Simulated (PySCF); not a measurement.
# Ionising LiAt

PBE0; basis Li def2-SVPD, At def2-SVPD with ECP60; scalar-relativistic core potentials; PySCF 2.14. Neutral (UKS): singlet (closed shell), Re = 2.482 Å, ωe = 463 cm⁻¹, De = 3.46 eV, HOMO -6.05 eV, LUMO -1.60 eV.

LiAt⁻ (UKS): doublet (σ ↑), Re = 2.665 Å, ωe = 323 cm⁻¹. The energies at the minima are -270.05888 hartree for LiAt and -270.08957 for LiAt⁻.

Task: Work out the adiabatic electron affinity, without and with harmonic zero-point energies (1 hartree = 27.2114 eV, 1 eV = 8065.5 cm⁻¹), and the change of the bond length.

Result: At PBE0: 0.03069 hartree = 0.835 eV between the minima; the zero-point term (463.0 − 323.0)/2 cm⁻¹ = +0.009 eV makes it 0.844 eV. Re changes by +18.3 pm against the neutral. The electron enters a σ orbital; in so polar a molecule the change of length follows mostly from the change of the ionic charges.

Spin–orbit coupling is left out, which matters for elements this heavy, above all for dissociation energies. The highest Kohn–Sham level is positive in this anion. Much of that is self-interaction error, but it also means that the finite basis helps to hold the extra electron. States were picked by a PBE0 search and need not be the measured ground states.
